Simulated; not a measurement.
Reactions of GeH7NO3Si (`[OH][GeH2][NH][SiH](O)O`).

Program: an electronic-structure code. Geometries: PBE0-D4/def2-TZVP. ΔE: electronic, gas phase. CCSD(T)/CBS is the MP2 limit (def2-TZVPP, def2-QZVPP) plus CCSD(T) − MP2 in def2-TZVPP, frozen cores. This one scheme is used for every species. Double bonds are as drawn, so ΔE can hold a change between cis and trans. DFT in def2-TZVPP. For Ge outer-core shells are correlated without core-valence functions, which leaves a few kJ/mol of doubt a bond. Scalar relativity is left out up to krypton. One conformer a species, not always the lowest.

```csv
reaction,ωB97M-V (kJ/mol),CCSD/CBS(def2) (kJ/mol),ωB97X-V (kJ/mol),B2PLYP (kJ/mol),CCSD(T)/CBS(def2) (kJ/mol)
`[OH][GeH2][NH][SiH](O)O` + `O[SiH2]/C=C\[SiH2]O` → `O[SiH2]/C=[CH]\[GeH2][OH]` + `O[SiH2]N[SiH](O)O`,-26,-30,-24,-25,-27
`[OH][GeH2][NH][SiH](O)O` + `[SiH3]N[SiH](Cl)Cl` → `O[SiH](O)N[SiH](Cl)Cl` + `[OH][GeH2][NH][SiH3]`,12,10,11,11,11
`[OH][GeH2][NH][SiH](O)O` + `C[SiH](O)Cl` → `[OH][GeH2][CH2][SiH](O)Cl` + `N[SiH](O)O`,28,27,30,30,26
`[OH][GeH2][NH][SiH](O)O` + `C[SiH](O)Cl` → `O[SiH](O)C[SiH](O)Cl` + `[NH2][GeH2][OH]`,63,66,63,69,64
`[OH][GeH2][NH][SiH](O)O` + `NCF` → `[OH][GeH2][NH]CF` + `N[SiH](O)O`,20,18,19,18,19
`[OH][GeH2][NH][SiH](O)O` + `O[SiH](O)S` → `O[SiH](O)S[SiH](O)O` + `[NH2][GeH2][OH]`,18,20,17,19,17
`[OH][GeH2][NH][SiH](O)O` + `CO[Si](F)(F)F` → `C[O][GeH2][OH]` + `O[SiH](O)N[Si](F)(F)F`,29,32,28,29,32
`[OH][GeH2][NH][SiH](O)O` + `N[SiH2]F` → `O[SiH](O)N[SiH2]F` + `[NH2][GeH2][OH]`,24,21,23,23,23
`[OH][GeH2][NH][SiH](O)O` + `N[SiH](O)F` → `[OH][GeH2][NH][SiH](O)F` + `N[SiH](O)O`,4,3,4,3,3
`[OH][GeH2][NH][SiH](O)O` + `FCN[SiH2]F` → `[OH][GeH2][NH]CF` + `O[SiH](O)N[SiH2]F`,2,2,2,2,2
```

Largest T1 diagnostic: 0.012, for `O[SiH](O)S[SiH](O)O`.

Wall times of runs on species here (7 to 14 atoms): PBE0-D4/def2-TZVPP single point (24 runs), 1.1 to 51 s each on 2 to 4 threads, plus one NVIDIA H100 GPU for 11 of the runs; PBE0-D4/def2-TZVP vibrational analysis (13 runs), 32 s to 4.2 min each on 2 to 4 threads, plus one NVIDIA H100 GPU for 2 of the runs. They ran on various AMD EPYC, Arm Neoverse and Intel Xeon processors (where recorded). Some hosts and some GPUs were shared, so the times are rough. The program was a development build.
